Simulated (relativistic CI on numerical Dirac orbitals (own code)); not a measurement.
Sensitivity of the levels of Fl XLVIII to α and to the nuclear radius

Method of calculation: Dirac-Coulomb-Breit CI, separate exchange-only KLI orbitals for each configuration, derivatives by finite differences, unscaled Slater integrals, QED left out (own radial code, finite nucleus).

Configuration list (outside the closed core [Kr] 4d10 4f14): 5s²5p⁵, 5s²5p⁴5d, 5s5p⁶, 5s²5p³5d², 5s²5p⁴5f, 5s5p⁵5d, 5s²5p³5f², 5s5p⁵5f. Levels of other configurations are missing.

With x = (α/α₀)² − 1 an excitation energy changes as ω = ω₀ + qx; K = 2q/ω₀ is the relative enhancement. Terms are leading LS components, so labels can repeat. The field-shift factor is F = δν/δ⟨r²⟩ for the transition from the lowest level.

Lowest level 5s²5p⁵ ²P°3/2.

| Level | ω₀ (cm⁻¹) | q (cm⁻¹) | F (GHz/fm²) |
| --- | --- | --- | --- |
| 5s²5p⁴5d ⁴D3/2 | 1399745 | 83740 | 398 |
| 5s²5p⁴5d ⁴D5/2 | 1425667 | 92270 | 398 |
| 5s²5p⁴5d ⁴P1/2 | 1429745 | 92540 | 352 |
| 5s²5p⁴5d ²F7/2 | 1436753 | 84970 | 390 |
| 5s²5p⁴5d ²D3/2 | 1503399 | 90340 | 403 |
| 5s²5p⁴5d ²F7/2 | 1790914 | 482100 | 558 |
| 5s²5p⁴5d ⁴F9/2 | 1796809 | 481400 | 555 |
| 5s²5p⁴5d ²P1/2 | 1838706 | 498600 | 386 |
| 5s²5p⁴5d ²D5/2 | 1898514 | 482700 | 581 |
| 5s²5p⁴5d ²P3/2 | 1951020 | 491000 | 553 |
| 5s²5p⁴5d ²D5/2 | 1980809 | 494800 | 524 |
| 5s²5p⁵ ²P°1/2 | 2393878 | 4.337e+06 | -10000 |
| 5s²5p³5d² ⁴F°3/2 | 2817338 | 194300 | 715 |
| 5s²5p³5d² ⁴F°5/2 | 2846481 | 203100 | 687 |
| 5s²5p³5d² ⁴D°1/2 | 2847264 | 205300 | 637 |
| 5s²5p³5d² ²G°7/2 | 2850486 | 196500 | 735 |
| 5s²5p³5d² ²P°3/2 | 2911833 | 206500 | 713 |
| 5s²5p³5d² ⁴G°9/2 | 3202907 | 588000 | 897 |
| 5s²5p³5d² ²F°7/2 | 3214628 | 591700 | 869 |
| 5s²5p³5d² ⁴D°5/2 | 3241594 | 593300 | 884 |
| 5s²5p³5d² ⁴P°1/2 | 3256920 | 607400 | 772 |
| 5s²5p³5d² ²H°11/2 | 3257769 | 592700 | 916 |
| 5s²5p³5d² ⁴D°3/2 | 3260697 | 608000 | 753 |

At this charge energies of transitions that change n are usually good to better than 1 %, and those within a shell (Δn = 0) to a few per cent.

**Question.** Which transition from the lowest level has the largest |K|?

**Answer.** 5s²5p⁵ ²P°1/2 at 2393878 cm⁻¹, K = 3.62.
